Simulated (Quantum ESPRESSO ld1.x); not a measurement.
Species: U V. Configuration: [Xe] 4f14 5d10 5f2 6s1 6p6 7p1 (not the ground configuration). All-electron calculation, scalar-relativistic Kohn-Sham, LDA (Slater exchange, Perdew-Zunger correlation), spin-polarised, spherical densities, point nucleus; open shells are filled with parallel spins first. Program: ld1.x of Quantum ESPRESSO 7.5.

Radial electron density D(r) = 4 pi r^2 rho(r):

| r (bohr) | D(r) (e/bohr) | spin D(r) |
|---|---|---|
| 0.001645 | 41.21 | 0.00865 |
| 0.002248 | 58.38 | 0.0119 |
| 0.003071 | 79.36 | 0.0153 |
| 0.004195 | 102.0 | 0.0180 |
| 0.005777 | 122.2 | 0.0184 |
| 0.007893 | 132.4 | 0.0149 |
| 0.01078 | 129.4 | 0.00797 |
| 0.01485 | 118.9 | 0.00347 |
| 0.02029 | 120.0 | 0.0124 |
| 0.02771 | 146.5 | 0.0359 |
| 0.03817 | 178.1 | 0.0446 |
| 0.05214 | 170.2 | 0.0107 |
| 0.07123 | 143.7 | 0.0107 |
| 0.09732 | 161.1 | 0.125 |
| 0.134 | 166.6 | 0.215 |
| 0.1831 | 114.4 | 0.383 |
| 0.2501 | 116.6 | 0.603 |
| 0.3445 | 112.2 | 0.167 |
| 0.4706 | 56.61 | 0.282 |
| 0.6429 | 39.60 | 0.908 |
| 0.8853 | 27.09 | 1.82 |
| 1.21 | 13.44 | 2.86 |
| 1.652 | 7.678 | 1.73 |
| 2.257 | 2.629 | 0.436 |
| 3.109 | 0.6971 | 0.446 |
| 4.247 | 0.2917 | 0.285 |
| 5.802 | 0.03817 | 0.0381 |
| 7.99 | 0.0007051 | 0.000705 |

D(r) has 4 maxima, at r = 0.00855, 0.0423, 0.118, 0.291 bohr, and minima at 0.0173, 0.0747, 0.210 bohr, inside which lie 1.84, 10.84, 30.21 electrons.

The calculation behind this took 1.2 s of wall time on one thread (processor not recorded).
